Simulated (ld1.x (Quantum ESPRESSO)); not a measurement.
# Plane-wave convergence, TM potential for Fr

- Element: Fr (Z = 87)
- Generator: ld1.x (Quantum ESPRESSO) 7.5
- Type: norm-conserving Troullier–Martins (Kleinman–Bylander form)
- Functional: Wu–Cohen
- Relativity: fully relativistic
- Frozen core: [Rn]
- Valence charge: 1
- Reference configuration: 6d0 7s0 7p1
- Partial waves: 7p (bound): rc 4.10 bohr; 6d (bound, empty): rc 4.20 bohr; 7s (bound, empty): rc 3.10 bohr
- Local potential: the s channel
- Core correction: none

Open shells are filled in proportion to 2j + 1 (rel_dist='average').

The pseudo-atom Hamiltonian at the reference potential is diagonalised in spherical Bessel functions j_l(qr) that vanish at 20 bohr, with q² up to the cutoff. All-electron valence levels (Ry): 7p1/2 -0.1014, 7p3/2 -0.0873, 6d3/2 -0.0740, 6d5/2 -0.0662, 7s -0.2056.

Task: How do the lowest levels (Ry) of each channel move with the cutoff, and are there ghosts?

Result:

```tsv
cutoff (Ry)	p1/2 #1	p1/2 #2	p1/2 #3	p3/2 #1	p3/2 #2	p3/2 #3	d3/2 #1	d3/2 #2	d5/2 #1	s #1	f #1	f #2	Σ f·Δε (mRy)
8	-13.3823	-0.1011	0.0264	-1.9347	-0.0822	0.0432	-0.0738	0.0218	-0.0659	-0.2047	0.0428	0.1537	3.2
10	-15.3003	-0.1011	0.0264	-1.9861	-0.0839	0.0414	-0.0738	0.0218	-0.0659	-0.2049	0.0428	0.1537	2.0
12	-16.1542	-0.1011	0.0264	-2.0524	-0.0852	0.0400	-0.0738	0.0218	-0.0659	-0.2049	0.0428	0.1537	1.1
15	-16.2548	-0.1012	0.0264	-2.1775	-0.0866	0.0387	-0.0738	0.0218	-0.0659	-0.2049	0.0428	0.1537	0.2
18	-16.4310	-0.1012	0.0264	-2.2098	-0.0868	0.0385	-0.0738	0.0218	-0.0659	-0.2050	0.0428	0.1537	0.0
21	-16.4678	-0.1012	0.0264	-2.2118	-0.0868	0.0385	-0.0738	0.0218	-0.0659	-0.2053	0.0428	0.1537	0.0
400	-16.6822	-0.1012	0.0264	-2.2226	-0.0869	0.0385	-0.0738	0.0218	-0.0659	-0.2056	0.0428	0.1537	0.0
```

Result: ghost states, extra bound levels that the all-electron valence spectrum of the same l lacks: p1/2 at -227.0 eV, p3/2 at -30.2 eV (a true bound ghost makes a file unfit for plane-wave use); 10 mRy is reached at 6 Ry and 1 mRy at 15 Ry.

2 of 4 tests not solved or not reliable.

Timing: the run behind this took 2.4 s of wall time on one thread (processor not recorded).
